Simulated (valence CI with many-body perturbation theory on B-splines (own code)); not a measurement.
# Forbidden lines of Md XXIX

Computed by valence CI with perturbative core correlation (CI+MBPT): five valence electrons over a frozen Dirac-Fock core [Xe] 4f14, a basis of 7 s, 7 p, 8 d, 6 f, 4 g, 1 h functions for each j, with the one-electron correlation potential Σ1, the two-electron term Σ2, the three-electron term Σ3, Breit, model QED; selected CI, second order for the rest, scaled by the run's own slope (own B-spline code, finite nucleus).

No measured spectrum was set against this ion. As an estimate, large intervals hold to a few tenths of a per cent, small ones and those within an open d or f shell to about a per cent. Among the levels kept, up to 410 cm⁻¹ of a level comes from second order outside the variational space, and about a tenth of that is noise between levels of different J, which matters for small intervals. Excitations out of the core, of the other parity, are not computed and may begin above about 100 eV (a cautious bound); beyond it only levels of the ground parity were kept, without lifetimes.

Lines 1 to 50 of 120 in falling wavelength, among levels below 100.27 eV, chosen from the decays that carry over 1 % of a level's rate. Wavelengths and rates use the calculated energies. Electric multipoles are in the length gauge, E1 and E2 with the static RPA response of the core. S is in atomic units (e²a₀⁴ for E2 and M2, e²a₀⁶ for E3), for M1 in squared Bohr magnetons. Weak lines are less certain than strong ones. Lines between different terms over intervals too small for the method are left out, as are lines whose strength nearly cancels.

Levels are named by their leading jj configuration (3d3/2^4 stands for four electrons in 3d with j = 3/2), which in mixed levels can hold well under half, so a name can repeat and another be missing. Letters in brackets count levels of one name in rising energy.

```tsv
λ vac (Å)	Upper	Lower	Type	A (s⁻¹)	S (a.u.)
15930	(5d3/2^3 5d5/2^2) J=11/2	(5d3/2^3 5d5/2^2) J=7/2 [a]	E2	4.47e-07	4.91e-03
11410	(5d3/2^3 5d5/2^2) J=9/2	(5d3/2^3 5d5/2^2) J=11/2	M1	5.25e+00	2.89e+00
6648	(5d3/2^3 5d5/2^2) J=9/2	(5d3/2^3 5d5/2^2) J=7/2 [a]	M1	3.15e+01	3.43e+00
5370	(5d3/2^3 5d5/2^2) J=5/2 [b]	(5d3/2^3 5d5/2^2) J=3/2 [a]	M1	4.58e+01	1.58e+00
3921	(5d3/2^3 5d5/2^2) J=1/2	(5d3/2^3 5d5/2^2) J=3/2 [a]	M1	3.44e+02	1.54e+00
3231	(5d3/2^3 5d5/2^2) J=7/2 [b]	(5d3/2^3 5d5/2^2) J=7/2 [a]	M1	5.35e+01	5.35e-01
2581	(5d3/2^2 5d5/2^3) J=9/2 [c]	(5d3/2^2 5d5/2^3) J=9/2 [b]	M1	3.45e+02	2.20e+00
2247	(5d3/2^3 5d5/2^2) J=3/2 [b]	(5d3/2^3 5d5/2^2) J=5/2 [b]	M1	1.50e+02	2.53e-01
2138	(5d3/2^3 5d5/2^2) J=5/2 [b]	(5d3/2^3 5d5/2^2) J=5/2 [a]	M1	7.24e+02	1.57e+00
1659	(5d3/2^2 5d5/2^3) J=3/2 [c]	(5d3/2^2 5d5/2^3) J=5/2 [c]	M1	7.68e+02	5.20e-01
1584	(5d3/2^3 5d5/2^2) J=3/2 [b]	(5d3/2^3 5d5/2^2) J=3/2 [a]	M1	4.52e+02	2.67e-01
1118	(5d3/2^2 5d5/2^3) J=5/2 [d]	(5d3/2^2 5d5/2^3) J=5/2 [b]	M1	1.43e+03	4.44e-01
1096	(5d3/2^3 5d5/2^2) J=3/2 [b]	(5d3/2^3 5d5/2^2) J=5/2 [a]	M1	3.57e+02	6.97e-02
1058	(5d3/2^2 5d5/2^3) J=1/2 [a]	(5d3/2^3 5d5/2^2) J=3/2 [b]	M1	5.69e+03	5.00e-01
999.7	(5d3/2^2 5d5/2^3) J=3/2 [a]	(5d3/2^3 5d5/2^2) J=3/2 [b]	M1	2.88e+03	4.26e-01
984.6	(5d3/2^2 5d5/2^3) J=5/2 [b]	(5d3/2^3 5d5/2^2) J=3/2 [b]	M1	3.48e+03	7.39e-01
911.3	(5d3/2^2 5d5/2^3) J=5/2 [d]	(5d3/2^2 5d5/2^3) J=7/2 [a]	M1	1.72e+03	2.90e-01
824.2	(5d3/2^2 5d5/2^3) J=5/2 [c]	(5d3/2^3 5d5/2^2) J=3/2 [b]	M1	1.91e+04	2.38e+00
810.2	(5d3/2^2 5d5/2^3) J=9/2 [a]	(5d3/2^3 5d5/2^2) J=7/2 [b]	M1	7.81e+03	1.54e+00
795.0	(5d3/2^2 5d5/2^3) J=7/2 [a]	(5d3/2^3 5d5/2^2) J=5/2 [b]	M1	1.37e+04	2.04e+00
794.1	(5d3/2^2 5d5/2^3) J=5/2 [a]	(5d3/2^3 5d5/2^2) J=3/2 [a]	M1	3.24e+03	3.61e-01
775.1	(5d3/2^2 5d5/2^3) J=5/2 [a]	(5d3/2^3 5d5/2^2) J=7/2 [a]	M1	9.86e+03	1.02e+00
771.4	(5d3/2 5d5/2^4) J=3/2 [a]	(5d3/2^2 5d5/2^3) J=1/2 [b]	M1	2.88e+03	1.96e-01
765.0	(5d3/2^3 5d5/2^2) J=5/2 [a]	(5d3/2^4 5d5/2) J=5/2	M1	7.33e+04	7.30e+00
757.0	(5d3/2^2 5d5/2^3) J=1/2 [a]	(5d3/2^3 5d5/2^2) J=1/2	M1	3.03e+04	9.75e-01
755.0	(5d3/2^2 5d5/2^3) J=7/2 [a]	(5d3/2^3 5d5/2^2) J=9/2	M1	1.94e+04	2.47e+00
743.4	(5d3/2^2 5d5/2^3) J=1/2 [b]	(5d3/2^3 5d5/2^2) J=3/2 [b]	M1	2.15e+03	6.54e-02
731.7	(5d3/2^2 5d5/2^3) J=11/2	(5d3/2^3 5d5/2^2) J=9/2	M1	8.59e+03	1.50e+00
730.8	(5d3/2^2 5d5/2^3) J=5/2 [b]	(5d3/2^3 5d5/2^2) J=7/2 [b]	M1	9.20e+03	7.99e-01
726.5	(5d3/2^2 5d5/2^3) J=3/2 [a]	(5d3/2^3 5d5/2^2) J=1/2	M1	7.00e+03	3.98e-01
725.1	(5d3/2 5d5/2^4) J=7/2 [a]	(5d3/2^2 5d5/2^3) J=5/2 [c]	M1	1.42e+04	1.61e+00
717.7	(5d3/2^2 5d5/2^3) J=9/2 [a]	(5d3/2^3 5d5/2^2) J=9/2	M1	6.87e+02	9.42e-02
714.9	(5d3/2 5d5/2^4) J=5/2 [a]	(5d3/2^2 5d5/2^3) J=3/2 [a]	M1	1.70e+04	1.38e+00
712.0	(5d3/2 5d5/2^4) J=9/2	(5d3/2^2 5d5/2^3) J=7/2 [c]	M1	1.16e+04	1.55e+00
700.1	(5d3/2 5d5/2^4) J=3/2 [a]	(5d3/2^2 5d5/2^3) J=5/2 [c]	M1	1.53e+04	7.78e-01
695.9	(5d3/2 5d5/2^4) J=7/2 [a]	(5d3/2^2 5d5/2^3) J=9/2 [b]	M1	1.29e+04	1.29e+00
691.9	(5d3/2^2 5d5/2^3) J=3/2 [a]	(5d3/2^3 5d5/2^2) J=5/2 [b]	M1	2.61e+04	1.28e+00
687.6	(5d3/2^2 5d5/2^3) J=11/2	(5d3/2^3 5d5/2^2) J=11/2	M1	4.99e+04	7.22e+00
684.6	(5d3/2^2 5d5/2^3) J=5/2 [b]	(5d3/2^3 5d5/2^2) J=5/2 [b]	M1	3.04e+04	2.17e+00
678.0	(5d3/2^2 5d5/2^3) J=7/2 [a]	(5d3/2^3 5d5/2^2) J=7/2 [a]	M1	3.15e+04	2.91e+00
675.3	(5d3/2^2 5d5/2^3) J=9/2 [a]	(5d3/2^3 5d5/2^2) J=11/2	M1	1.93e+04	2.21e+00
669.7	(5d3/2 5d5/2^4) J=5/2 [b]	(5d3/2^2 5d5/2^3) J=7/2 [c]	M1	7.98e+03	5.33e-01
665.2	(5d3/2 5d5/2^4) J=11/2	(5d3/2^2 5d5/2^3) J=9/2 [b]	M1	1.18e+04	1.54e+00
663.0	(5d3/2^2 5d5/2^3) J=9/2 [b]	(5d3/2^3 5d5/2^2) J=7/2 [b]	M1	8.85e+03	9.57e-01
649.0	(5d3/2^2 5d5/2^3) J=5/2 [a]	(5d3/2^3 5d5/2^2) J=5/2 [a]	M1	1.41e+05	8.59e+00
648.4	(5d3/2^2 5d5/2^3) J=7/2 [b]	(5d3/2^3 5d5/2^2) J=7/2 [b]	M1	1.01e+04	8.19e-01
647.8	(5d3/2^2 5d5/2^3) J=9/2 [a]	(5d3/2^3 5d5/2^2) J=7/2 [a]	M1	3.03e+04	3.05e+00
642.0	(5d3/2^3 5d5/2^2) J=7/2 [a]	(5d3/2^4 5d5/2) J=5/2	M1	3.59e+04	2.82e+00
638.6	(5d3/2^2 5d5/2^3) J=5/2 [c]	(5d3/2^3 5d5/2^2) J=7/2 [b]	M1	2.95e+04	1.71e+00
634.5	(5d3/2^2 5d5/2^3) J=1/2 [a]	(5d3/2^3 5d5/2^2) J=3/2 [a]	M1	7.22e+04	1.37e+00
```

Cost: the run behind this took 17 min on one thread of Intel Xeon at 2.3 GHz. The host was shared with other jobs, which can slow a run.
